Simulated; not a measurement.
Reaction (redistribution): `CO[Si]([SiH3])(Cl)Cl` + `NC(F)[SiH2]O` → `NC([SiH3])[SiH2]O` + `CO[Si](F)(Cl)Cl`

Program: an electronic-structure code. Geometries: PBE0-D4/def2-TZVP. ΔE: electronic, gas phase. CBS: MP2 limit from def2 TZ/QZ plus the TZ coupled-cluster correction, frozen cores. Functionals use def2-TZVPP. B3LYP here is the variant with VWN-RPA as its local correlation; programs differ in this. Each species was taken in one conformer, which may not be the lowest.

Q: Is it downhill or uphill in electronic energy at CCSD(T)/CBS, and by how much? (An estimate is asked.)

A: Computed: Downhill: ΔE = -195.9 kJ/mol.

Q: What do these levels give: B3LYP-D4, PBE, MP2/def2-TZVPP, CCSD/def2-TZVPP, HF/def2-QZVPP, CCSD/CBS(def2)? (An estimate is asked.)

A: The calculation gave: B3LYP-D4 -177.3, PBE -159.0, MP2/def2-TZVPP -207.5, CCSD/def2-TZVPP -196.7, HF/def2-QZVPP -198.1, CCSD/CBS(def2) -197.9 kJ/mol.

Largest T1 diagnostic among the species: 0.012.

From PBE to PBE0 (25 % exact exchange), in def2-TZVPP and without D4, ΔE moves by −13.9 kJ/mol.

Wall-clock times of runs on species here: CCSD(T)/def2-TZVPP single point (4 runs), 17 s to 18 min each. They ran on 2 to 4 threads of Arm Neoverse V1 or Arm Neoverse V2 (where recorded), plus one NVIDIA H100 GPU for one of the runs. Some shared hosts and GPUs; development build.
